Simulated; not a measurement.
Rb28+, configuration [He] 2s1 2p5 3s1 (not the ground configuration). Calculated with a radial shooting solver on a logarithmic mesh with Libxc functionals: scalar-relativistic Kohn-Sham, BLYP, spin-polarised, spherical densities, finite nucleus; open shells are filled with parallel spins first (spin-orbit coupling, left out, can overturn this in heavy ions); Fermi nuclear charge, rms radius 4.2036 fm.

Radial electron density D(r) = 4 pi r^2 rho(r):

r (bohr),D(r) (e/bohr),spin D(r)
0.00189,1.626,0.107
0.002346,2.383,0.156
0.002935,3.512,0.230
0.003642,5.052,0.330
0.004521,7.176,0.467
0.00561,10.04,0.650
0.007019,13.92,0.895
0.008711,18.63,1.18
0.01081,24.20,1.51
0.01353,30.53,1.86
0.01679,36.50,2.15
0.02083,41.34,2.31
0.02607,43.99,2.28
0.03235,43.49,2.08
0.04015,40.25,1.94
0.04983,35.96,2.30
0.06234,33.22,3.85
0.07737,34.19,6.81
0.09603,37.81,10.6
0.1201,39.98,13.4
0.1491,36.02,13.1
0.1851,25.82,9.61
0.2315,13.99,5.48
0.2873,6.924,3.68
0.3566,4.423,3.61
0.4426,3.171,3.05
0.5537,1.532,1.52
0.6872,0.4173,0.417
0.8529,0.05540,0.0554
1.067,0.002737,0.00274

D(r) has 2 maxima, at r = 0.0280, 0.118 bohr, and minima at 0.0659 bohr, inside which lie 2.20 electrons.

The run behind this needed 0.08 s of wall time on one thread (processor not recorded).
